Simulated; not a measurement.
C₆H₇N, triplet (typed; the unrestricted solution is spin-contaminated), geometry from GFN2-xTB (a higher spin typed on purpose: for a closed-shell molecule this is an excited state). Base run: MP2/STO-3G.

Input for the program:
Input:
```yaml
crystal:
  periodic: [false, false, false]
  atoms:
    - {symbol: N, position_ang: [2.28049730, -0.32810661, 0.21660255]}
    - {symbol: C, position_ang: [0.92942449, -0.09336826, 0.12446929]}
    - {symbol: C, position_ang: [0.33043630, 1.08318629, 0.56135201]}
    - {symbol: C, position_ang: [-1.01890558, 1.29229434, 0.42178300]}
    - {symbol: C, position_ang: [-1.84712112, 0.22652085, -0.20040252]}
    - {symbol: C, position_ang: [-1.26495715, -0.94930923, -0.62533772]}
    - {symbol: C, position_ang: [0.08287363, -1.18284607, -0.47773664]}
    - {symbol: H, position_ang: [2.66860442, -1.03933140, -0.38326081]}
    - {symbol: H, position_ang: [2.87504061, 0.46300216, 0.41098625]}
    - {symbol: H, position_ang: [0.95595511, 1.85052767, 1.00003357]}
    - {symbol: H, position_ang: [-1.49411256, 2.20090721, 0.74376137]}
    - {symbol: H, position_ang: [-2.90812936, 0.38963727, -0.29073823]}
    - {symbol: H, position_ang: [-1.88577273, -1.71720446, -1.06843907]}
    - {symbol: H, position_ang: [0.55442992, -2.10965964, -0.75332562]}
basis:
  gaussian:
    orbitals: STO-3G
magnetization: {spin_polarized: true, initial_magnetization: 2}
correlation: {method: mp2}
```

The base run was repeated with changes; each row names its change, and settings that it needs were set with it.

```json
[
 {"change": "base", "ΔE vs base (kcal/mol)": "0.000", "MP2 correlation (Eh)": "-0.29765", "basis functions": "42", "core-seconds (rough)": "2"},
 {"change": "electrons = all", "ΔE vs base (kcal/mol)": "-1.81", "MP2 correlation (Eh)": "-0.30053", "basis functions": "42", "core-seconds (rough)": "2"},
 {"change": "electrons = outside_noble_gas", "ΔE vs base (kcal/mol)": "0.000", "MP2 correlation (Eh)": "-0.29765", "basis functions": "42", "core-seconds (rough)": "2"},
 {"change": "method = bccd", "ΔE vs base (kcal/mol)": "-74.8", "MP2 correlation (Eh)": "-0.29765", "basis functions": "42", "core-seconds (rough)": "20"},
 {"change": "accuracy = high", "ΔE vs base (kcal/mol)": "-0.023", "MP2 correlation (Eh)": "-0.29765", "basis functions": "42", "core-seconds (rough)": "3"},
 {"change": "method = rpa", "ΔE vs base (kcal/mol)": "-51.06", "MP2 correlation (Eh)": "-", "basis functions": "42", "core-seconds (rough)": "2"},
 {"change": "reference functional = pbe0", "ΔE vs base (kcal/mol)": "-20.44", "MP2 correlation (Eh)": "-", "basis functions": "42", "core-seconds (rough)": "5"},
 {"change": "method = ccsd_t", "ΔE vs base (kcal/mol)": "-80.2", "MP2 correlation (Eh)": "-0.29765", "basis functions": "42", "core-seconds (rough)": "20"},
 {"change": "fitting = cc-pVTZ-JKFIT (mean field), cc-pVTZ-RIFIT (correlation)", "ΔE vs base (kcal/mol)": "0.031", "MP2 correlation (Eh)": "-0.29763", "basis functions": "42", "core-seconds (rough)": "3"},
 {"change": "method = bccd_t", "ΔE vs base (kcal/mol)": "-80.3", "MP2 correlation (Eh)": "-0.29765", "basis functions": "42", "core-seconds (rough)": "20"}
]
```
